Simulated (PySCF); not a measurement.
## Static response to an electric field

C6H7ClOSi.
Atom-mapped SMILES: `[CH:1]#[C:2][C:3](=[O:4])/[C:5]([Cl:6])=[CH:7]/[SiH2:8][CH3:9]` (hydrogens: H10 on C1; H11 on C7; H12, H13 on Si8; H14, H15, H16 on C9)

Geometry (GFN2-xTB, Å), atoms numbered from 1 in this order:
```
atom  x, y, z in Å
C1    -3.7571    2.0074   -0.2038
C2    -3.0568    1.0317   -0.1808
C3    -2.2720   -0.1718   -0.1580
O4    -2.7416   -1.2682   -0.3693
C5    -0.8304    0.0244    0.1493
Cl6   -0.3107    1.6610    0.3619
C7     0.0218   -0.9940    0.2615
Si8    1.8672   -0.8333    0.6375
C9     2.7259   -0.1643   -0.9178
H10   -4.3485    2.8758   -0.2201
H11   -0.4150   -1.9725    0.1085
H12    2.3445   -2.1798    0.9709
H13    2.0515    0.0704    1.7757
H14    2.5371   -0.7997   -1.7790
H15    2.3756    0.8347   -1.1614
H16    3.8009   -0.1128   -0.7732
```

Level: CAM-B3LYP/def2-SVPD (PySCF), static field, nuclei fixed, core orbitals frozen in the response. The polarisability tensor in these axes (au):

```
x   139.33 -22.43   4.19
y   -22.43 121.65  -1.12
z     4.19  -1.12  81.15
```

Question: Diagonalise the tensor; give its mean and Δα, where Δα² is half the sum of the squared differences of the eigenvalues.

Answer: Principal values 80.85, 106.45 and 154.83 au; mean 114.04 au = 16.90 Å³ = 18.80 × 10⁻⁴⁰ C²·m²/J; Δα = 65.07 au (57 % of the mean).

Question: What is the dipole moment, and where does it point?

Answer: (1.32, 1.68, -0.04) D, 2.14 D in size, pointing from the negative to the positive side. Measured along this direction, the outermost atoms are O4 at the negative end and H16 at the positive end.

Question: What would n − 1 = 2πNα be for an ideal gas of these molecules at 273.15 K and 1 atm, electronic part alone?

Answer: N = p/kT = 2.6868 × 10¹⁹ cm⁻³, so n − 1 = 2π × N × 16.90 × 10⁻²⁴ cm³ = 2853 × 10⁻⁶ at long wavelengths.

Question: What are the principal values of the traceless quadrupole moment, Θ = ½Σq(3rr − r²1), about the centre of nuclear charge?

Answer: -15.35, -2.71, 18.06 D·Å. The values depend on the origin, since the dipole doesn't vanish. The electronic extent ⟨r²⟩ about the same centre is 1994 bohr², a root-mean-square distance of 2.61 Å for the 82 electrons.

Question: How large is μ²/3kT at 298 K beside α?

Answer: In Gaussian units μ²/3kT = 37.14 Å³ against 16.90 Å³, a ratio of 2.20; the Debye molar polarisation (4π/3)N_A(α + μ²/3kT) is 136.3 cm³/mol, leaving out the vibrational part.

Question: What depolarisation ratio follows for Rayleigh scattering of linearly polarised light, taking the static tensor?

Answer: ρ = 3Δα²/(45ᾱ² + 4Δα²) = 12703.4/(585262 + 16937.8) = 0.0211.

Isolated species at its GFN2-xTB geometry (one conformer only).

Run time: the TDDFT CAM-B3LYP/def2-SVPD run behind this (16 atoms in its input) took 2.5 min of wall time on one thread of Arm Neoverse N1, with a peak memory of 1.2 GiB. The host was shared with other jobs.
